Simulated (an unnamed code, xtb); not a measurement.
# CHBClIn2: which of two structures lies lower

We compare a, a doublet given by its coordinates, with b, a doublet given by its coordinates. Both are isolated molecules in the gas phase, relaxed with B3LYP-D3(BJ)/def2-SVP.

a (Å):

```json
{"atom": "C", "x (Å)": "-0.0791", "y (Å)": "0.9129", "z (Å)": "-0.5765"}
{"atom": "B", "x (Å)": "-0.3635", "y (Å)": "-0.1651", "z (Å)": "0.3067"}
{"atom": "Cl", "x (Å)": "0.0447", "y (Å)": "-0.5573", "z (Å)": "2.0024"}
{"atom": "In", "x (Å)": "-1.6250", "y (Å)": "-1.2319", "z (Å)": "-1.4657"}
{"atom": "In", "x (Å)": "1.1990", "y (Å)": "2.3728", "z (Å)": "0.6136"}
{"atom": "H", "x (Å)": "-0.3195", "y (Å)": "1.1707", "z (Å)": "-1.6142"}
```

Close contacts (Å): C1–B2 1.42, C1–In4 2.79, C1–In5 2.28, B2–Cl3 1.79, B2–In4 2.42, C1–H6 1.10.

b (Å):

```json
{"atom": "C", "x (Å)": "-1.2130", "y (Å)": "-0.1147", "z (Å)": "0.6610"}
{"atom": "B", "x (Å)": "-0.0424", "y (Å)": "0.7831", "z (Å)": "0.6014"}
{"atom": "Cl", "x (Å)": "-0.2575", "y (Å)": "2.4545", "z (Å)": "-0.1488"}
{"atom": "In", "x (Å)": "-3.0262", "y (Å)": "1.1778", "z (Å)": "1.1409"}
{"atom": "In", "x (Å)": "-1.0558", "y (Å)": "-2.2885", "z (Å)": "0.2706"}
{"atom": "H", "x (Å)": "1.0674", "y (Å)": "0.5808", "z (Å)": "1.0344"}
```

Close contacts (Å): C1–B2 1.48, C1–In4 2.28, C1–In5 2.21, B2–Cl3 1.84, B2–H6 1.21.

Problem. Estimate which is lower in electronic energy at CCSD(T)/def2-SVP, and by roughly how much.

Solution. The CCSD(T)/def2-SVP calculation puts structure a lower, by 3.0 kcal/mol.

How the difference moves with the method:

```json
{"level": "B3LYP-D3(BJ)/def2-SVP", "geometry": "B3LYP-D3(BJ)/def2-SVP", "E(b) − E(a) (kcal/mol)": "+2.2", "departure from the last row (kcal/mol)": "−0.8", "job, with rough time for the two": "optimisation, 3 min"}
{"level": "HF/def2-SVP", "geometry": "B3LYP-D3(BJ)/def2-SVP", "E(b) − E(a) (kcal/mol)": "−10.2", "departure from the last row (kcal/mol)": "−13.2", "job, with rough time for the two": "part of the CCSD(T) run"}
{"level": "MP2/def2-SVP", "geometry": "B3LYP-D3(BJ)/def2-SVP", "E(b) − E(a) (kcal/mol)": "+7.9", "departure from the last row (kcal/mol)": "+4.9", "job, with rough time for the two": "part of the CCSD(T) run"}
{"level": "CCSD(T)/def2-SVP", "geometry": "B3LYP-D3(BJ)/def2-SVP", "E(b) − E(a) (kcal/mol)": "+3.0", "departure from the last row (kcal/mol)": "", "job, with rough time for the two": "single point, 2 min"}
```

HF/def2-SVP puts the two in the other order. The largest departure from CCSD(T)/def2-SVP is that of HF/def2-SVP, 13.2 kcal/mol. Levels run at GFN2-xTB geometries aren't shown. MP2 in a larger basis moves the difference by +1.1 kcal/mol, a step that isn't added because spin contamination makes open-shell MP2 unreliable in this search.

With harmonic frequencies from B3LYP-D3(BJ)/def2-SVP (ideal gas, rigid rotor, one conformer each, 298.15 K, 1 atm): on the last row, ΔE + ΔZPE = +2.3 kcal/mol. A mode under 50 cm⁻¹ makes harmonic enthalpies and free energies unreliable, so none is given.

Open shells are spin-unrestricted, with notable spin contamination under HF/def2-SVP, MP2/def2-SVP, CCSD(T)/def2-SVP. The correlated steps freeze 15 core orbitals; the filled d shell of In is correlated, in a basis made for valence electrons. Atoms past krypton carry core potentials in the def2 sets and no spin–orbit term is included. Codes used: unnamed code; the last row on 2 threads of Arm Neoverse V1 on a shared host.
